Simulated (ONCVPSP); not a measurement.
# PBE ONCV dataset for Cu (Z = 29), scalar-relativistic all-electron reference.

Input for ONCVPSP 4.0.1:

```
# ATOM AND REFERENCE CONFIGURATION
# atsym  z   nc   nv     iexc    psfile
  Cu 29.00    3    3        4      upf
#
#   n    l    f
    1    0    2.00
    2    0    2.00
    2    1    6.00
    3    0    2.00
    3    1    6.00
    3    2    9.00
#
# PSEUDOPOTENTIAL AND OPTIMIZATION
# lmax
    2
#
#   l,   rc,      ep,       ncon, nbas, qcut
    0    1.05    0.00    4    8    9.50
    1    0.85    0.00    4    7   20.50
    2    0.90    0.00    4    9   19.30
#
# LOCAL POTENTIAL
# lloc, lpopt,  rc(5),   dvloc0
    4    4    0.75   -1.00
#
# VANDERBILT-KLEINMAN-BYLANDER PROJECTORs
# l, nproj, debl
    0    1    3.50
    1    1    1.40
    2    2    2.40
#
# MODEL CORE CHARGE
# icmod, fcfact, rcfact
    0    0.00    0.00
#
# LOG DERIVATIVE ANALYSIS
# epsh1, epsh2, depsh
   -7.00    5.00    0.04
#
# OUTPUT GRID
# rlmax, drl
    6.00    0.01
#
# TEST CONFIGURATIONS
# ncnf
    4
# nvcnf
#   n    l    f
    4
    3    0    2.00
    3    1    6.00
    3    2   10.00
    4    0    1.00
#
    3
    3    0    2.00
    3    1    6.00
    3    2   10.00
#
    3
    3    0    2.00
    3    1    6.00
    3    2    8.00
#
    4
    3    0    1.00
    3    1    6.00
    3    2   10.00
    4    0    1.00
#
```

Command:

```bash
oncvpsp.x < Cu.dat > Cu.out
```

The program printed (shortened: citation, most of the input echo, consistency checks and plot data are left out):

```
ONCVPSP  (Optimized Norm-Conservinng Vanderbilt PSeudopotential)
scalar-relativistic version 4.0.1

#   n    l    f        energy (Ha)
    1    0    2.00    -3.2621756E+02
    2    0    2.00    -3.9990945E+01
    2    1    6.00    -3.4643423E+01
    3    0    2.00    -5.1554172E+00
    3    1    6.00    -3.5874390E+00
    3    2    9.00    -1.0888125E+00

Reference configufation results
  iterations    24
  all-electron total energy (Ha)   -1.65376575D+03

Begin loop to  construct optimized pseudo wave functions
and semi-local pseudopoentials for all angular momenta

Calculating optimized projector #   1

 for l=   0

    Fraction of norm inside rc  0.893806
    Optimizing pswf for qcut=   9.52 a_B^-1,  ecut=  45.27 Ha
    Residual kinetic energy error=  2.34D-04 Ha

    Energy error per electron        Cutoff
         Ha          eV             Ha
         0.01000     0.27211       29.69
         0.00100     0.02721       39.34
         0.00010     0.00272       85.96
         0.00001     0.00027      163.58

Calculating optimized projector #   1

 for l=   1

    Fraction of norm inside rc  0.688703
    Optimizing pswf for qcut=  20.52 a_B^-1,  ecut= 210.50 Ha
    Residual kinetic energy error=  5.38D-08 Ha

    Energy error per electron        Cutoff
         Ha          eV             Ha
         0.01000     0.27211       78.52
         0.00100     0.02721      114.75
         0.00010     0.00272      143.37
         0.00001     0.00027      166.55

   Wellstate for l =  2  n =  5
     eigenvalue =   1.3112
     asymptotic potential =   1.8112
     half-point radius =  3.1420

Calculating optimized projector #   1

 for l=   2

    Fraction of norm inside rc  0.580658
    Optimizing pswf for qcut=  19.30 a_B^-1,  ecut= 186.31 Ha
    Residual kinetic energy error=  1.01D-07 Ha

    Energy error per electron        Cutoff
         Ha          eV             Ha
         0.01000     0.27211      106.25
         0.00100     0.02721      129.67
         0.00010     0.00272      148.09
         0.00001     0.00027      163.01

Calculating optimized projector #   2

 for l=   2

    Fraction of norm inside rc  0.041143
    Optimizing pswf for qcut=  19.30 a_B^-1,  ecut= 186.31 Ha
    Residual kinetic energy error=  3.99D-08 Ha

    Energy error per electron        Cutoff
         Ha          eV             Ha
         0.01000     0.27211       86.45
         0.00100     0.02721      114.77
         0.00010     0.00272      137.10
         0.00001     0.00027      155.93

Construct Vanderbilt / Kleinmman-Bylander projectors

B matrix Hermiticity error, ll=   2
   1   2   -2.4743E-04

  Orthonormal projector coefficients -2.2644E+01 -4.6384E+00

Pseudoatom total energy -195.607354

Diagnostic tests using Vanderbilt-Kleinman-Bylander pseudopotentials
  1 or more projectors used as specified by nproj input data

   l    rcore       rmatch      e in        delta e   norm test  slope test

   0   1.0520890   1.0840327  -5.1554172  -0.0000066   0.9999955   0.9999953

   1   0.8533421   0.8792514  -3.5874390  -0.0000761   0.9999904   1.0000429

   2   0.9005441   0.9278866  -1.0888125  -0.0000034   1.0001553   1.0001497
   2   0.9005441   0.9278866   1.3111875  -0.0000318   1.0004251   1.0004251

 Testing for bound ghosts
   n   l    E NL Schr. Eq   E Basis Diag.   E Cutoff

   1   0       -5.155424       -5.155407    171.12

   2   1       -3.587515       -3.585583    211.98

   3   2       -1.088816       -1.064712    545.95

 Testing for highly-localized positive-energy ghosts
       l    <radius>/rc     E Basis Diag.   E Cutoff

Test configuration 0

   n   l     f        eae           eps        diff
   1   0  2.0000 -326.21755518
   2   0  2.0000  -39.99094519
   2   1  6.0000  -34.64342349
   3   0  2.0000   -5.15541721   -5.15542377   -6.56D-06
   3   1  6.0000   -3.58743895   -3.58751502   -7.61D-05
   3   2  9.0000   -1.08881248   -1.08881585   -3.37D-06

    Total energies and differences
      AE_ref= -1.65376575D+03  AE_tst= -1.65376575D+03  dif=  0.00D+00
      PS_ref= -1.95607354D+02  PS_tst= -1.95607354D+02  dif=  6.82D-13
      PSP excitation error= -6.82D-13

Test configuration 1

psatom: WARNING lschvkbb convergence error n,l,iter=   3   2   6
ea(ii),et,emin,emax -4.855056E-01 -5.340561E-01 -5.340561E-01 -5.340561E-01
run_config: WARNING for fully non-local PS atom, stg. 2
 WARNING no output for configuration 2

Test configuration 2

   n   l     f        eae           eps        diff
   1   0  2.0000 -325.59186900
   2   0  2.0000  -39.35290449
   2   1  6.0000  -34.00678728
   3   0  2.0000   -4.53200588   -4.53140656    5.99D-04
   3   1  6.0000   -2.96913099   -2.96883767    2.93D-04
   3   2 10.0000   -0.50194273   -0.50194843   -5.70D-06

    Total energies and differences
      AE_ref= -1.65376575D+03  AE_tst= -1.65454971D+03  dif= -7.84D-01
      PS_ref= -1.95607354D+02  PS_tst= -1.96391377D+02  dif= -7.84D-01
      PSP excitation error=  6.78D-05

Test configuration 3

   n   l     f        eae           eps        diff
   1   0  2.0000 -326.98917842
   2   0  2.0000  -40.78273461
   2   1  6.0000  -35.43330306
   3   0  2.0000   -5.90521701   -5.90691096   -1.69D-03
   3   1  6.0000   -4.32924979   -4.32968396   -4.34D-04
   3   2  8.0000   -1.79749025   -1.79705432    4.36D-04

    Total energies and differences
      AE_ref= -1.65376575D+03  AE_tst= -1.65233181D+03  dif=  1.43D+00
      PS_ref= -1.95607354D+02  PS_tst= -1.94173463D+02  dif=  1.43D+00
      PSP excitation error=  5.71D-05

Test configuration 4

   n   l     f        eae           eps        diff
   1   0  2.0000 -326.01798412
   2   0  2.0000  -39.67182479
   2   1  6.0000  -34.33460097
   3   0  1.0000   -4.80149043   -4.79015959    1.13D-02
   3   1  6.0000   -3.23221452   -3.21970529    1.25D-02
   3   2 10.0000   -0.72857784   -0.71973862    8.84D-03
   4   0  1.0000   -0.50270276   -0.51688497   -1.42D-02

    Total energies and differences
      AE_ref= -1.65376575D+03  AE_tst= -1.65035718D+03  dif=  3.41D+00
      PS_ref= -1.95607354D+02  PS_tst= -1.92217812D+02  dif=  3.39D+00
      PSP excitation error=  1.90D-02
```

The run took about 2.8 s on one core of a shared server CPU.
